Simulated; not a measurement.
Species: Sn20+. Configuration: [Ar] 3d10 4s2.

All-electron calculation, scalar-relativistic Kohn-Sham, LB94 model potential, spin-unpolarised, spherical densities, finite nucleus; Fermi nuclear charge, rms radius 4.6519 fm. Program: a radial shooting solver on a logarithmic mesh with Libxc functionals.

Energy parts (eV):
kinetic: 171310.161
electron-nucleus: -377972.003
Hartree: 47122.076
(The LB94 potential has no energy functional, so no total or exchange-correlation energy is given.)

Orbitals (lengths in bohr, moments of r in powers of bohr):
orbital,occ.,eigenvalue (eV),<r^4>,<r>,<r^2>
1s,2,-29745.21,3.379e-06,0.02901,0.001139
2s,2,-4994.081,0.0005818,0.1251,0.01843
2p,6,-4549.812,0.0004167,0.1091,0.01452
3s,2,-1407.598,0.02494,0.3358,0.1286
3p,6,-1261.583,0.02582,0.3327,0.1281
3d,10,-1038.710,0.02209,0.3067,0.1110
4s,2,-618.5163,0.4468,0.7102,0.5661
4p,0,-566.3586,0.5158,0.7315,0.6042
4d,0,-488.7115,0.6126,0.7525,0.6471
4f,0,-409.7355,0.6151,0.7479,0.6316
5s,0,-352.3888,3.840,1.231,1.693

The highest occupied level is 4s at -618.52 eV. The density falls to 0.001 e/bohr^3 at r = 1.52 bohr. The electron density at the nucleus is 1.97e+05 e/bohr^3 (large components only).

Run time: the calculation behind this took 1.1 s on one thread (processor not recorded).
